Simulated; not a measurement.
The numbers below are computed, except where a source is named.
Spin polarisation of the 6p3 shell in Po+. Start: [Hg] 6p(up 1.5, down 1.5); electrons of 6p are moved from spin down to spin up, other shells keep equal spins. Level of theory: scalar-relativistic Kohn-Sham, PBE, spin-polarised, spherical densities, finite nucleus; Fermi nuclear charge, rms radius of each element as measured or else 0.836 A^(1/3) + 0.57 fm (a radial shooting solver on a logarithmic mesh with Libxc functionals).

| moment (Bohr magnetons) | E - E(0) (eV) | e(6p up) (eV) | e(6p down) (eV) | 6s down minus up (eV) | 5d down minus up (eV) |
|---|---|---|---|---|---|
| 0 | 0.000 | -12.973 | -12.973 | 0.000 | 0.000 |
| 0.75 | -0.099 | -13.220 | -12.692 | 0.458 | 0.093 |
| 1.5 | -0.396 | -13.436 | -12.378 | 0.919 | 0.188 |
| 2.25 | -0.891 | -13.620 | -12.035 | 1.383 | 0.286 |
| 3 | -1.584 | -13.774 | -11.652 | 1.846 | 0.387 |

At moment 3 the spin-polarisation energy is -1.584 eV and the 6p exchange splitting 2.122 eV, that is 0.707 eV per Bohr magneton; E = -I m^2/4 would give I = 0.704 eV.

Run times: 5 timed runs behind this took 0.38 to 0.39 s of wall time each (median 0.39 s), on one thread (processor not recorded).
